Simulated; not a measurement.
Relaxation of [SnI3]+ (multiplicity 1). Method: PBE0/def2-TZVP with def2 ECPs, unrestricted.

Input:
```yaml
crystal:
  periodic: [false, false, false]
  atoms:
    - { symbol: Sn, position_ang: [-0.0003, 0.024, -0.0258] }
    - { symbol: I, position_ang: [2.5428, -0.4795, -0.7593] }
    - { symbol: I, position_ang: [-1.0054, -1.2176, 2.1848] }
    - { symbol: I, position_ang: [-1.5371, 1.6731, -1.3997] }
basis:
  gaussian: { orbitals: def2-TZVP }
hamiltonian:
  xc: pbe0
total_charge: 1
magnetization:
  spin_polarized: true
  initial_magnetization: 0
relax:
  f_tol: 0.004
  max_steps: 150
  escape_saddle: false
```

Output:

```
[...]
integrals: 0.17 GiB planned
1715 factors; their error is unknown
mean field: 2.30 GiB planned
mean field evaluation 1: about -30129.9359 eV, gradient 1.4e1 eV
mean field evaluation 2: about -30129.7406 eV, gradient 1.6e1 eV
mean field evaluation 4: about -30130.8802 eV, gradient 7.5e-1 eV
mean field evaluation 8: about -30131.7797 eV, gradient 8.7e-1 eV
mean field evaluation 16: about -30131.7806 eV, gradient 5.8e-5 eV
mean field -30131.78060323 eV, -1107.3225131142 hartree, gradient 2.1e-5 eV, S^2 0.000000; 0 other end points of the search recorded, 0 dependent functions left out
the calculation of the forces begins
reference -30131.78063317 eV, -1107.3225142147 hartree; 48, 48 occupied and 152, 152 virtual orbitals, 1715 factors
relax step   1: F+E_penalty+E_count = -30131.78060323 eV  Δ(F+E_penalty+E_count) = +0.000e0 eV  max|allowed force component| = 1.028e0 eV/Å  Δτ_max = 0.0000 Å  (33 SCF iters, accepted)
these checks for a lower state are left out or cut short: starts, cluster_reference, orbital_swaps, neighbouring_geometries, increment
integrals: 0.17 GiB planned
1715 factors; their error is unknown
mean field: 2.32 GiB planned
mean field -30131.90883074 eV, -1107.3272253882 hartree, gradient 1.8e-5 eV, S^2 0.000000; 0 other end points of the search recorded, 0 dependent functions left out
the calculation of the forces begins
reference -30131.90886025 eV, -1107.3272264727 hartree; 48, 48 occupied and 152, 152 virtual orbitals, 1715 factors
relax step   2: F+E_penalty+E_count = -30131.90883074 eV  Δ(F+E_penalty+E_count) = -1.282e-1 eV  max|allowed force component| = 6.300e-1 eV/Å  Δτ_max = 0.1557 Å  (39 SCF iters, accepted)
these checks for a lower state are left out or cut short: starts, cluster_reference, orbital_swaps, neighbouring_geometries, increment
integrals: 0.17 GiB planned
1715 factors; their error is unknown
mean field: 2.31 GiB planned
mean field evaluation 32: about -30131.9476 eV, gradient 9.4e-6 eV
mean field -30131.94755889 eV, -1107.3286486215 hartree, gradient 9.4e-6 eV, S^2 0.000000; 0 other end points of the search recorded, 0 dependent functions left out
the calculation of the forces begins
reference -30131.94758853 eV, -1107.3286497109 hartree; 48, 48 occupied and 152, 152 virtual orbitals, 1715 factors
relax step   3: F+E_penalty+E_count = -30131.94755889 eV  Δ(F+E_penalty+E_count) = -3.873e-2 eV  max|allowed force component| = 5.172e-2 eV/Å  Δτ_max = 0.0531 Å  (36 SCF iters, accepted)
these checks for a lower state are left out or cut short: starts, cluster_reference, orbital_swaps, neighbouring_geometries, increment
integrals: 0.17 GiB planned
1715 factors; their error is unknown
mean field: 2.31 GiB planned
mean field -30131.94803595 eV, -1107.3286661534 hartree, gradient 2.0e-5 eV, S^2 0.000000; 0 other end points of the search recorded, 0 dependent functions left out
the calculation of the forces begins
reference -30131.94806561 eV, -1107.3286672431 hartree; 48, 48 occupied and 152, 152 virtual orbitals, 1715 factors
relax step   4: F+E_penalty+E_count = -30131.94803595 eV  Δ(F+E_penalty+E_count) = -4.771e-4 eV  max|allowed force component| = 1.551e-3 eV/Å  Δτ_max = 0.0097 Å  (35 SCF iters, accepted)
integrals: 0.17 GiB planned
1715 factors; their error is unknown
mean field: 2.31 GiB planned
mean field evaluation 64: about -30131.9480 eV, gradient 1.7e-5 eV
mean field -30131.94803595 eV, -1107.3286661534 hartree, gradient 1.9e-5 eV, S^2 0.000000; 1 other end points of the search recorded, 0 dependent functions left out
the calculation of the forces begins
reference -30131.94806561 eV, -1107.3286672431 hartree; 48, 48 occupied and 152, 152 virtual orbitals, 1715 factors
Total energy: -30131.94806561 eV, -1107.3286672431 hartree
Atom 0 at     0.000045    -0.000374     0.000326 Å, force    -0.000183     0.000269     0.000045 eV/Å
Atom 1 at     2.442888    -0.454752    -0.735343 Å, force     0.001392    -0.000951     0.000407 eV/Å
Atom 2 at    -0.961375    -1.172415     2.102096 Å, force     0.000342    -0.000436     0.000295 eV/Å
Atom 3 at    -1.481558     1.627542    -1.367078 Å, force    -0.001551     0.001117    -0.000746 eV/Å
Dipole moment:     0.000066    -0.000305     0.000315 e Å
```

Vibrations at the relaxed geometry, end of the output:

```
these checks for a lower state are left out or cut short: stability, starts, cluster_reference, orbital_swaps, neighbouring_geometries, increment
integrals: 0.17 GiB planned
1715 factors; their error is unknown
mean field: 2.31 GiB planned
mean field -30131.94802634 eV, -1107.3286658000 hartree, gradient 9.6e-7 eV, S^2 0.000000; 0 other end points of the search recorded, 0 dependent functions left out
the calculation of the forces begins
reference -30131.94805599 eV, -1107.3286668897 hartree; 48, 48 occupied and 152, 152 virtual orbitals, 1715 factors
Total energy: -30131.94806561 eV, -1107.3286672431 hartree
Atom 0 at     0.000045    -0.000374     0.000325 Å, force    -0.000221     0.000289     0.000039 eV/Å
Atom 1 at     2.442888    -0.454752    -0.735343 Å, force     0.001396    -0.000958     0.000414 eV/Å
Atom 2 at    -0.961375    -1.172415     2.102096 Å, force     0.000363    -0.000448     0.000299 eV/Å
Atom 3 at    -1.481558     1.627542    -1.367078 Å, force    -0.001537     0.001117    -0.000753 eV/Å
Dipole moment:     0.000066    -0.000305     0.000315 e Å
Vibrations: 52.16 52.19 67.27 164.31 258.96 259.02 cm⁻¹, zero-point energy 0.052936 eV
```

Outcome: the intended bonds are there, in a shape that is trigonal planar; minimum. Spin–orbit coupling is left out, which matters for heavy atoms. No other multiplicity that converged ends lower. <S²> = 0.00. Bonds are judged by distance (1.2 times the sum of covalent radii, 1.32 for bridging hydrogen, 1.5 where pieces are held stiffly; atoms across a flat four-ring of two O, N, S or halogen bridges, and doubly bridged s-block atoms, are not joined).
